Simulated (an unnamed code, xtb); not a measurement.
Ranking isomers of C9H6N2

6 gas-phase structures of C9H6N2, from a drawn sample of its isomers (lower ones may exist). Each was relaxed with GFN2-xTB:

A. `C=C1C=CC2=CC(C#N)=CN12`, a singlet
B. `N#Cc1cc2ccccn2c1`, a singlet
C. `N#Cc1ccn2cccc2c1`, a singlet
D. `N#Cc1ccc2ccccn12`, a singlet
E. `N#Cc1cccc2c1CN=C2`, a singlet
F. `N#C[C@H]1N=Cc2ccccc21`, a singlet

**Question.** Which do you expect lowest at r2SCAN-D4/def2-SVP//GFN2-xTB, and how would the others follow?

**Answer.** Calculated order at r2SCAN-D4/def2-SVP//GFN2-xTB: D (0.0), B (9.4), C (11.9), E (23.9), F (55.8), A (95.5) kJ/mol. Less than 1 kcal/mol parts B and C, so the order within that pair means little.

Energies above the lowest of each column, in kJ/mol; the last columns are at r2SCAN-D4/def2-SVP geometries and were run for some of them only (a dash: not run or not comparable):

| structure | GFN2-xTB | HF/STO-3G | r2SCAN-D4/def2-SVP//GFN2-xTB | r2SCAN-D4/def2-SVP | PBE0-D4/def2-TZVP |
| --- | --- | --- | --- | --- | --- |
| D | 0.0 | 43.7 | 0.0 | 0.0 | 0.0 |
| B | 6.8 | 47.2 | 9.4 | 9.5 | 7.4 |
| C | 8.8 | 57.0 | 11.9 | 11.8 | 10.5 |
| E | 60.4 | 0.0 | 23.9 | 24.8 | 10.5 |
| F | 81.4 | 28.6 | 55.8 | 54.6 | – |
| A | 81.9 | 132.9 | 95.5 | – | – |

PBE0-D4/def2-TZVP puts D lowest of those it was run on; HF/STO-3G picks E. Frequencies (GFN2-xTB) were run for B, C, D, E alone.

Over these structures GFN2-xTB departs from r2SCAN-D4/def2-SVP//GFN2-xTB by 15.9 kJ/mol on average once a common shift is removed. The r2SCAN-D4/def2-SVP//GFN2-xTB energy: about 2.5 s on a shared host (unnamed code, xtb 6.7.1).

Hardware used for the timed runs behind this: 8 threads of Intel Xeon Platinum 8259CL (Skylake/Cascade Lake). The machines were shared with other jobs. The unnamed code was a development build.
